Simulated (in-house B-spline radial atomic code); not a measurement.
# Ionising the actinium ion Ac⁶⁺ with different functionals

Computed with an all-electron radial atomic-structure program (B-spline basis): scalar-relativistic (spin-free X2C) Hamiltonian, Fermi nucleus of rms radius 5.66974 fm, spin-polarised at highest spin, spherical fractional occupations for the functionals, and exact exchange of hybrids averaged over the configuration. The ionisation energy is the difference of two self-consistent energies, [Xe] 4f14 5d10 6s2 6p3 → [Xe] 4f14 5d10 6s2 6p2, without Breit or QED terms; ε is the level of the shell that loses the electron (its least bound occupied spin orbital). There is no spin-orbit coupling in this Hamiltonian.

```
   method                    rung  ΔSCF (eV)  -ε(6p) (eV)
     PBE0           global hybrid      84.03        79.56
    B3LYP           global hybrid      83.93        79.07
    TPSSh           global hybrid      83.94        78.56
   M06-2X           global hybrid      84.64        81.74
BHandHLYP           global hybrid      83.92        80.98
  r2SCAN0           global hybrid      84.41        80.00
    B97-1           global hybrid      83.83        79.12
    HSE06  range-separated hybrid      83.94        79.06
    wB97X  range-separated hybrid      83.55        81.75
CAM-B3LYP  range-separated hybrid      83.92        80.87
  LC-wPBE  range-separated hybrid      83.97        82.50
```

(1) Among the functionals, which spreads more, the ΔSCF values or the orbital energies?

(2) How do they compare with the NIST value?

Answers

(1) The orbital energies: ΔSCF values span about 1.09 eV and the orbital energies 3.95 eV.

(2) NIST lists 79 eV ± 2 (tabulated theory, ground level to ground level). Errors run from +4.55 to +5.64 eV. The correlated functionals all miss on the same side by more than they spread, so the cause is common to them (spin-orbit coupling, Breit-QED terms, multiplet and fine-structure energies, or a listed next ion that isn't the cheapest removal here) and closeness doesn't rank the functionals.

Run times: 11 timed runs behind this needed 0.58 to 5.9 s of wall time each (median 0.85 s), on one thread (processor not recorded).
